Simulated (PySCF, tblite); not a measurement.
Isomers of C7H13PS, one GFN2-xTB conformer each. Single-point energies are computed at PBE0/pcSseg-1 (PySCF, gas phase, no added dispersion term), electronic only.

```
                SMILES  GFN2-xTB relative energy (kJ/mol)
       C=CP1(=C)CCSCC1                              317.8
    CCC1=CCC[P@]1(C)=S                               17.0
   CC1=C(C)CP(C)(=S)C1                                0.0
CCC1=C(C(C)C)[P@@H]1=S                              202.0
       C=CP1(=S)CCCCC1                               43.0
        CSCP1C=C1C(C)C                              296.3
       C1CP(C2CC2)CCS1                              144.4
 C=CC[P@](C)(=S)C(=C)C                              154.4
```

Conformers: `[CH2:1]=[CH:2][P:3]1(=[CH2:4])[CH2:5][CH2:6][S:7][CH2:8][CH2:9]1` with C1–C2–P3–C4 -1°, C2–P3–C5–C6 -162°, P3–C5–C6–S7 69°, C5–C6–S7–C8 -67°, C6–S7–C8–C9 67°; `[CH3:1][CH2:2][C:3]1=[CH:4][CH2:5][CH2:6][P@:7]1([CH3:8])=[S:9]` with C1–C2–C3–C4 -133°, C3–C4–C5–C6 17°, C4–C5–C6–P7 -23°, C5–C6–P7–C8 -88°, C2–C3–P7–C6 165°; `[CH3:1][C:2]1=[C:3]([CH3:4])[CH2:5][P:6]([CH3:7])(=[S:8])[CH2:9]1` with C2–C3–C5–P6 -19°, C3–C5–P6–C7 -81°, C5–P6–C9–C2 -24°, C1–C2–C9–P6 -162°; `[CH3:1][CH2:2][C:3]1=[C:4]([CH:5]([CH3:6])[CH3:7])[P@@H:8]1=[S:9]` with C1–C2–C3–C4 -129°, C3–C4–C5–C6 -119°; `[CH2:1]=[CH:2][P:3]1(=[S:4])[CH2:5][CH2:6][CH2:7][CH2:8][CH2:9]1` with C1–C2–P3–S4 0°, C2–P3–C5–C6 165°, P3–C5–C6–C7 -63°, C5–C6–C7–C8 65°, C6–C7–C8–C9 -65°; `[CH3:1][S:2][CH2:3][P:4]1[CH:5]=[C:6]1[CH:7]([CH3:8])[CH3:9]` with C1–S2–C3–P4 66°, S2–C3–P4–C5 31°, C5–C6–C7–C8 -8°; `[CH2:1]1[CH2:2][P:3]([CH:4]2[CH2:5][CH2:6]2)[CH2:7][CH2:8][S:9]1` with C2–P3–C4–C5 -165°, S9–C1–C2–P3 72°, C1–C2–P3–C4 -164°, P3–C4–C5–C6 108°, C2–P3–C7–C8 65°; `[CH2:1]=[CH:2][CH2:3][P@:4]([CH3:5])(=[S:6])[C:7](=[CH2:8])[CH3:9]` with C1–C2–C3–P4 -115°, C2–C3–P4–C5 66°, C3–P4–C7–C8 112°.

Problem. What does PBE0/pcSseg-1 give for the same structures?

Solution. 
```json
{"SMILES": "CC1=C(C)CP(C)(=S)C1", "PBE0/pcSseg-1 E (Eh)": "-1013.48030", "PBE0/pcSseg-1 (kJ/mol)": "0.0", "GFN2-xTB (kJ/mol)": "0.0", "point group": "Cs"}
{"SMILES": "CCC1=CCC[P@]1(C)=S", "PBE0/pcSseg-1 E (Eh)": "-1013.47233", "PBE0/pcSseg-1 (kJ/mol)": "20.9", "GFN2-xTB (kJ/mol)": "17.0", "point group": "C1"}
{"SMILES": "C=CP1(=S)CCCCC1", "PBE0/pcSseg-1 E (Eh)": "-1013.46582", "PBE0/pcSseg-1 (kJ/mol)": "38.0", "GFN2-xTB (kJ/mol)": "43.0", "point group": "Cs"}
{"SMILES": "C=CC[P@](C)(=S)C(=C)C", "PBE0/pcSseg-1 E (Eh)": "-1013.43333", "PBE0/pcSseg-1 (kJ/mol)": "123.3", "GFN2-xTB (kJ/mol)": "154.4", "point group": "C1"}
{"SMILES": "C1CP(C2CC2)CCS1", "PBE0/pcSseg-1 E (Eh)": "-1013.42179", "PBE0/pcSseg-1 (kJ/mol)": "153.6", "GFN2-xTB (kJ/mol)": "144.4", "point group": "Cs"}
{"SMILES": "CCC1=C(C(C)C)[P@@H]1=S", "PBE0/pcSseg-1 E (Eh)": "-1013.40531", "PBE0/pcSseg-1 (kJ/mol)": "196.9", "GFN2-xTB (kJ/mol)": "202.0", "point group": "C1"}
{"SMILES": "CSCP1C=C1C(C)C", "PBE0/pcSseg-1 E (Eh)": "-1013.37564", "PBE0/pcSseg-1 (kJ/mol)": "274.8", "GFN2-xTB (kJ/mol)": "296.3", "point group": "C1"}
{"SMILES": "C=CP1(=C)CCSCC1", "PBE0/pcSseg-1 E (Eh)": "-1013.36693", "PBE0/pcSseg-1 (kJ/mol)": "297.6", "GFN2-xTB (kJ/mol)": "317.8", "point group": "Cs"}
```

Both levels put the same isomer lowest; measured from each level's own lowest isomer, the values differ by up to 31.1 kJ/mol (C=CC[P@](C)(=S)C(=C)C: 154.4 against 123.3). 

Problem. Which frontier levels, dipoles and rotational constants go with these structures?

Solution. 
| SMILES | HOMO (eV, PBE0/pcSseg-1) | LUMO (eV) | dipole (D) | A, B, C (MHz) |
| --- | --- | --- | --- | --- |
| CC1=C(C)CP(C)(=S)C1 | -6.27 | 0.17 | 5.36 | 2098, 752.8, 688.1 |
| CCC1=CCC[P@]1(C)=S | -6.31 | -0.43 | 4.89 | 1266, 1220, 838.8 |
| C=CP1(=S)CCCCC1 | -6.37 | -0.64 | 4.30 | 1847, 897.8, 829.8 |
| C=CC[P@](C)(=S)C(=C)C | -6.36 | -0.57 | 4.69 | 1495, 907.8, 707.6 |
| C1CP(C2CC2)CCS1 | -6.32 | 0.81 | 1.59 | 2862, 676.3, 593.0 |
| CCC1=C(C(C)C)[P@@H]1=S | -6.21 | -0.37 | 5.15 | 1067, 940.3, 580.7 |
| CSCP1C=C1C(C)C | -6.03 | 0.05 | 0.85 | 2366, 603.5, 560.9 |
| C=CP1(=C)CCSCC1 | -5.54 | -0.52 | 2.82 | 2246, 788.6, 757.0 |

Problem. What happens when harmonic zero-point energies from GFN2-xTB frequencies are added?

Solution. 
```csv
SMILES,ZPE (kJ/mol),electronic (kJ/mol),with ZPE (kJ/mol)
CC1=C(C)CP(C)(=S)C1,472.3,0.0,0.0
CCC1=CCC[P@]1(C)=S,477.1,20.9,25.7
C=CP1(=S)CCCCC1,480.6,38.0,46.3
C=CC[P@](C)(=S)C(=C)C,465.0,123.3,116.0
C1CP(C2CC2)CCS1,479.1,153.6,160.4
CCC1=C(C(C)C)[P@@H]1=S,471.8,196.9,196.4
CSCP1C=C1C(C)C,468.3,274.8,270.8
C=CP1(=C)CCSCC1,463.5,297.6,288.8
```

The zero-point energies span 17.1 kJ/mol. The order is unchanged.

Wall-clock times with 22 atoms in the input, where recorded: PBE0/pcSseg-1 NMR shielding in PySCF (8 runs), 46 s to 3.2 min each. They ran on one thread of Arm Neoverse N1 (where recorded). Some hosts were shared, so the times are rough.
